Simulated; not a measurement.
A nudged elastic band was laid between two geometries of CH$_{6}$BOSi (10 atoms, charge 1, multiplicity 1).

The calculation used RKS r2SCAN-D4/6-31G.

```
movable images  : 5
climbing image  : yes
spring          : 5.0 eV/Å²
optimiser       : quadratic models (default)
start path      : through a guess of the saddle point
force threshold : 0.05 eV/Å
iteration limit : 60
end points      : relaxed
```

Image 0:

```xyz
10
Properties=species:S:1:pos:R:3
C -1.037 1.664 -1.078
O -0.255 0.693 -0.866
B 0.577 -0.370 -0.572
Si 0.528 -1.217 1.298
H -2.031 1.453 -1.466
H -0.682 2.671 -0.861
H 1.281 -0.702 -1.473
H 0.295 -2.675 1.063
H -0.564 -0.570 2.091
H 1.887 -0.948 1.864
```

Image 6:

```xyz
10
Properties=species:S:1:pos:R:3
C -0.744 1.732 -0.986
O -0.682 0.526 -0.619
B 0.585 -0.210 -0.086
Si 0.115 -1.526 1.302
H -1.701 2.097 -1.352
H 0.137 2.378 -0.937
H 0.833 -1.090 -0.914
H 1.193 -2.363 1.918
H -1.250 -2.070 1.601
H 1.514 0.525 0.073
```

(1) What changes between the two ends?

(2) What energy profile does the band end with?

(3) What is the geometry of the highest image?

(4) What are the harmonic wavenumbers there?

Answers

(1) Bonds broken: Si4–H10. Bonds formed: B3–H10.

(2) The forces met the threshold. The highest image is number 3 of 0 to 6, 0.51 eV above the first end and 0.27 eV above the last; the last end lies 0.24 eV above the first. A vibrational analysis at the climbing image gives one clearly imaginary mode, 530i cm⁻¹: a first-order saddle point. The orbitals stay closed-shell, which can raise the energy where a bond breaks towards radicals; this wasn't checked here. Limits of this set-up: no polarisation functions, the dipole of an ion depends on the origin.

```json
{"image": "0", "path coordinate (Å)": "0.00", "energy (eV)": "0.00", "Si4–H10 (Å)": "1.50", "B3–H10 (Å)": "2.83"}
{"image": "1", "path coordinate (Å)": "0.99", "energy (eV)": "0.01", "Si4–H10 (Å)": "1.50", "B3–H10 (Å)": "2.81"}
{"image": "2", "path coordinate (Å)": "1.99", "energy (eV)": "0.14", "Si4–H10 (Å)": "1.52", "B3–H10 (Å)": "2.50"}
{"image": "3", "path coordinate (Å)": "2.98", "energy (eV)": "0.51", "Si4–H10 (Å)": "1.64", "B3–H10 (Å)": "1.67"}
{"image": "4", "path coordinate (Å)": "3.79", "energy (eV)": "0.36", "Si4–H10 (Å)": "2.27", "B3–H10 (Å)": "1.25"}
{"image": "5", "path coordinate (Å)": "4.59", "energy (eV)": "0.27", "Si4–H10 (Å)": "2.62", "B3–H10 (Å)": "1.21"}
{"image": "6", "path coordinate (Å)": "5.40", "energy (eV)": "0.24", "Si4–H10 (Å)": "2.77", "B3–H10 (Å)": "1.20"}
```

(3) 
```xyz
10
Properties=species:S:1:pos:R:3
C -0.823 1.616 -0.947
O -0.507 0.395 -1.067
B 0.381 -0.639 -0.584
Si 0.201 -1.352 1.207
H -1.647 1.977 -1.558
H -0.273 2.264 -0.262
H 1.224 -0.971 -1.348
H 1.158 -2.400 1.635
H -0.845 -0.831 2.128
H 1.131 -0.059 0.796
```

(4) 530i, 124, 201, 284, 444, 484, 528, 687, 749, 831, 857, 883, 929, 1022, 1142, 1246, 1519, 1592, 1676, 2244, 2308, 2746, 3112, 3280 cm⁻¹.

Time of the run: 8.5 min on 1 thread of Arm Neoverse V2 (shared host), peak memory 0.12 GiB.
